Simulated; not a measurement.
The numbers below are computed, except where a source is named.
Problem. All-electron atom: Cf LXXXVI in [Ne] 3s2 3p1. Level of theory: Dirac Kohn-Sham, PBE, spin-unpolarised, spherical densities, point nucleus; open shells are shared between the two j in proportion to 2j + 1 (a radial shooting solver on a logarithmic mesh with Libxc functionals). Some entries of the table are withheld. Estimate them.

orbital      occ.  eigenvalue (eV)  <r> (bohr)  <r^2> (bohr^2)
1s1/2           2        -144265.7     0.01236       0.0002167
2s1/2           2              (1)     0.05050             (2)
2p1/2           2        -33529.18         (3)        0.002094
2p3/2           4        -28119.41         (4)        0.003191
3s1/2           2        -13886.20      0.1245             (5)
3p1/2    0.333333        -13615.23      0.1155         0.01567
3p3/2    0.666667        -12120.25      0.1316         0.02012

Solution. 
(1) 2s1/2 eigenvalue (eV): -34295.91
(2) 2s1/2 <r^2> (bohr^2): 0.003092
(3) 2p1/2 <r> (bohr): 0.04049
(4) 2p3/2 <r> (bohr): 0.05123
(5) 3s1/2 <r^2> (bohr^2): 0.01788

Timing: the calculation behind this took 0.05 s of wall time on one thread (processor not recorded).
